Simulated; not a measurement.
Program: an electronic-structure code. Geometries: PBE0-D4/def2-TZVP. ΔE: electronic, gas phase. CCSD(T)/CBS is the MP2 limit (def2-TZVPP, def2-QZVPP) plus CCSD(T) − MP2 in def2-TZVPP, frozen cores. This one scheme is used for every species. DFT in def2-TZVPP. B3LYP here is the variant with VWN-RPA as its local correlation; programs differ in this. Each species was taken in one conformer, which may not be the lowest.

Reaction (substitution at a C–F bond): `FC1[SiH2]C[SiH2]1` + H₂S → `SC1[SiH2]C[SiH2]1` + H–F

`FC1[SiH2]C[SiH2]1`:

```xyz
12

F     0.356    2.147   -1.362
C     0.599    0.992   -0.647
Si   -0.205   -0.675   -1.122
C    -0.193   -1.127    0.715
Si   -0.114    0.723    1.105
H     1.688    0.836   -0.593
H    -1.589   -0.470   -1.622
H     0.538   -1.562   -2.058
H    -1.046   -1.684    1.099
H     0.725   -1.645    1.003
H    -1.474    1.312    1.217
H     0.714    1.151    2.265
```

H₂S:

Z-matrix (Å, degrees):
```
S
H 1 1.341
H 1 1.341 2 92.3
```

`SC1[SiH2]C[SiH2]1`:

```xyz
13

S    -0.358   -1.777    1.925
C    -0.594   -0.785    0.448
Si    0.805   -0.796   -0.843
C     0.561    1.050   -1.168
Si   -0.402    1.105    0.458
H    -1.336   -1.250    2.682
H    -1.521   -1.065   -0.067
H     0.596   -1.714   -1.995
H     2.115   -1.089   -0.206
H    -0.082    1.231   -2.033
H     1.452    1.670   -1.254
H     0.441    1.547    1.599
H    -1.677    1.874    0.454
```

H–F:

Z-matrix (Å, degrees):
```
F
H 1 0.920
```

(1) Is it downhill or uphill in electronic energy at CCSD(T)/CBS, and by how much? (Estimate.)

(2) What do these levels give: r2SCAN-D4, PBE0-D4, B3LYP-D4, ωB97M-V, B2PLYP, HF/def2-TZVPP, MP2/def2-TZVPP, SCS-MP2/def2-TZVPP, CCSD/def2-TZVPP, CCSD(T)/def2-TZVPP, HF/def2-QZVPP, MP2/CBS(def2)? (An estimate is asked.)

Largest T1 diagnostic among the species: 0.012.

Answers

(1) Computed: Downhill: ΔE = -74.9 kJ/mol.

(2) The program gave: r2SCAN-D4 -58.6, PBE0-D4 -67.0, B3LYP-D4 -58.6, ωB97M-V -61.0, B2PLYP -60.0, HF/def2-TZVPP -48.6, MP2/def2-TZVPP -86.1, SCS-MP2/def2-TZVPP -74.5, CCSD/def2-TZVPP -65.9, CCSD(T)/def2-TZVPP -69.0, HF/def2-QZVPP -48.8, MP2/CBS(def2) -92.1 kJ/mol.

In def2-TZVPP, CCSD(T) changes the Hartree–Fock value by −20.4 kJ/mol (the triples alone add −3.0 kJ/mol) and MP2 changes it by −37.6 kJ/mol. From PBE to PBE0 (25 % exact exchange), in def2-TZVPP and without D4, ΔE moves by −7.2 kJ/mol. The D4 term adds −12.0 kJ/mol with B3LYP and −6.6 kJ/mol with PBE0; it sums over pairs of atoms, weighted by their polarisabilities, and B3LYP, whose exchange is more repulsive, gets the larger term.

Wall times of runs on species here (2 to 13 atoms): B97M-V/def2-TZVPP single point (3 runs), 0.45 to 8 s each; r2SCAN-D4/def2-TZVPP single point (4 runs), 0.45 to 5.5 s each; PBE0-D4/def2-TZVP vibrational analysis (3 runs), 1.2 s to 3.8 min each; wB97M-V/def2-TZVPP single point (4 runs), 0.55 to 15 s each; PBE0-D4/def2-TZVP relaxation (4 runs), 0.6 to 45 s each; CCSD(T)/def2-TZVPP single point (4 runs), 0.25 s to 2.8 min each. They ran on 2 to 4 threads of Intel Xeon 6975P-C or virtual AMD Turin (where recorded). Some hosts were shared, so the times are rough. The program was a development build.
